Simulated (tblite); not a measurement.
C₆H₃ClF (doublet state).
Numbering: `[F:1][c:2]1[cH:3][c:4][cH:5][cH:6][c:7]1[Cl:8]` (hydrogens: H9 on C3; H10 on C5; H11 on C6)

Structure optimised with GFN2-xTB, isolated species. This method treats the open shell by occupation alone, without spin polarisation.

**Question.** Give the optimised bond lengths and angles.

**Answer.** 
```json
{"bond": "F1–C2", "length (pm)": "134.2"}
{"bond": "C2–C3", "length (pm)": "139.2"}
{"bond": "C3–C4", "length (pm)": "136.2"}
{"bond": "C4–C5", "length (pm)": "136.3"}
{"bond": "C5–C6", "length (pm)": "139.3"}
{"bond": "C6–C7", "length (pm)": "138.6"}
{"bond": "C7–Cl8", "length (pm)": "172.9"}
{"bond": "C2–C7", "length (pm)": "139.1"}
{"bond": "C3–H9", "length (pm)": "107.8"}
{"bond": "C5–H10", "length (pm)": "107.8"}
{"bond": "C6–H11", "length (pm)": "107.9"}
```

A selection of angles:
```json
{"angle": "F1–C2–C3", "degrees": "119.0"}
{"angle": "F1–C2–C7", "degrees": "120.4"}
{"angle": "C3–C2–C7", "degrees": "120.6"}
{"angle": "C2–C3–C4", "degrees": "116.7"}
{"angle": "C2–C3–H9", "degrees": "119.6"}
{"angle": "C4–C3–H9", "degrees": "123.7"}
{"angle": "C3–C4–C5", "degrees": "125.4"}
{"angle": "C4–C5–C6", "degrees": "117.2"}
{"angle": "C4–C5–H10", "degrees": "122.5"}
{"angle": "C6–C5–H10", "degrees": "120.4"}
{"angle": "C5–C6–C7", "degrees": "120.2"}
{"angle": "C5–C6–H11", "degrees": "120.2"}
{"angle": "C7–C6–H11", "degrees": "119.6"}
{"angle": "C6–C7–Cl8", "degrees": "120.2"}
{"angle": "C2–C7–C6", "degrees": "119.9"}
{"angle": "C2–C7–Cl8", "degrees": "119.8"}
```

C3 (carbon bonded to 2 C and H) is planar (angles 123.7°, 119.6° and 116.7°, sum 360.0°, 0.00 Å off the plane of its three neighbours). C6 (carbon bonded to 2 C and H) is planar (angles 120.2°, 120.2° and 119.6°, sum 360.0°, 0.00 Å off the plane of its three neighbours). The 8 heavy atoms lie in one plane (0.001 Å rms). C7 (carbon bonded to 2 C and Cl) is planar (angles 120.2°, 119.9° and 119.8°, sum 360.0°, 0.00 Å off the plane of its three neighbours). C2 (carbon bonded to 2 C and F) is planar (angles 120.6°, 120.4° and 119.0°, sum 360.0°, 0.00 Å off the plane of its three neighbours). C5 (carbon bonded to 2 C and H) is planar (angles 122.5°, 120.4° and 117.2°, sum 360.0°, 0.00 Å off the plane of its three neighbours). The C–C distances run from 1.362 Å (C3–C4, aromatic) to 1.393 Å (C5–C6, aromatic), a spread of 0.031 Å.

Point group: Cs (every atom within 0.08 Å of its image). Its GFN2-xTB frequencies are all real (lowest 148 cm⁻¹).

All values are computed, not measured.

Wall-clock times with 11 atoms in the input: GFN2-xTB geometry optimisation, 0.09 s; GFN2-xTB harmonic vibrations run, 0.31 s. They ran on one thread of Arm Neoverse V1. This isn't a like-for-like benchmark. The hosts were shared with other jobs.
